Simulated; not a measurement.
Reactions of `C[O][Cd][Cl]`.

Isolated molecules relaxed with PBE0-D4/def2-TZVP; ΔE leaves out vibrations. CCSD(T)/CBS is the MP2 limit (def2-TZVPP, def2-QZVPP) plus CCSD(T) − MP2 in def2-TZVPP, frozen cores. This one scheme is used for every species, atoms too. Functionals use def2-TZVPP. Open shells (•) are unrestricted, without spin–orbit coupling. Spin–orbit coupling would lower the free atoms: a little for C, Cl, O. def2 core potentials past Kr. Bonds to Cd, Ge, Zn are less sure, by a few kJ/mol each and by 10 to 20 or more in all where they break to atoms, as the def2 sets lack core-valence functions. Scalar relativity is left out up to krypton. One conformer a species, not always the lowest.

```csv
reaction,ωB97M-V (kJ/mol),B2PLYP (kJ/mol),MP2/CBS(def2) (kJ/mol)
`C[O][Cd][Cl]` + ethane → `C[CH2][Cd][Cl]` + CH₃OH,14,17,5
`C[O][Cd][Cl]` + `C[O][Zn][OH]` → `[OH][Cd][Cl]` + `C[O][Zn][O]C`,1,2,1
`C[O][Cd][Cl]` + `C[S][Zn][OH]` → `C[S][Cd][Cl]` + `C[O][Zn][OH]`,-28,-29,-34
`C[O][Cd][Cl]` + H₂O → `C[O][Cd][OH]` + HCl,119,112,119
`C[O][Cd][Cl]` + NH₃ → `[NH2][Cd][Cl]` + CH₃OH,4,5,0
`C[O][Cd][Cl]` + silanol → `[SiH3][O][Cd][Cl]` + CH₃OH,-30,-27,-30
`C[O][Cd][Cl]` + H–F → `C[O][Cd][F]` + HCl,85,82,97
`C[O][Cd][Cl]` + HCl → `[Cl][Cd][Cl]` + CH₃OH,-126,-119,-125
`C[O][Cd][Cl]` → C• + Cd (atom) + Cl• + 3 H• + O•,2154,2098,2191
`C[O][Cd][Cl]` + `[OH][Ge]([F])([Cl])[Cl]` → `[F][Cd][Cl]` + `C[O][Ge]([OH])([Cl])[Cl]`,-21,-15,-21
```

Task: Give the CCSD(T)/CBS values in the same order. (Estimate.)

Result: Computed: 13, 1, -29, 119, 4, -31, 90, -124, 2143, -24 kJ/mol.

Largest T1 diagnostic: 0.018, for `C[O][Cd][F]`.

Wall times of runs on species here (2 to 11 atoms): PBE0-D4/def2-TZVPP single point (22 runs), 0.15 to 7 s each on 2 to 4 threads, plus one NVIDIA H100 GPU for one of the runs; PBE0-D4/def2-TZVP vibrational analysis (20 runs), 0.8 s to 3.4 min each on 2 to 4 threads. They ran on various AMD EPYC, Arm Neoverse and Intel Xeon processors (where recorded). Some hosts and some GPUs were shared, and the program was a development build.
